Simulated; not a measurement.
The gradient vanishes at this geometry of Ga2O3 (point group Cs).

```xyz
5

O      1.0842     0.4068     0.0474
Ga    -0.8448     1.4633     0.5728
O     -0.8944    -0.7356     0.0474
O      0.2150    -0.3724     0.9483
Ga     0.4400    -0.7621    -1.6159
```
Charge 0, spin multiplicity 1.

Task: A frequency calculation with PBE-D3(BJ)/def2-TZVP, restricted follows. What does it show?

Result: Minimum. Modes (cm⁻¹): 62, 80, 208, 262, 307, 338, 581, 671, 868. The finite-difference Hessian keeps the D3 coordination weights fixed. Another start of this set ends 242.7 kJ/mol lower at this level (a bent chain O–Ga–O–Ga–O; C2v). The multiplicity was held at 1; other spin states were not compared, and one may lie lower.
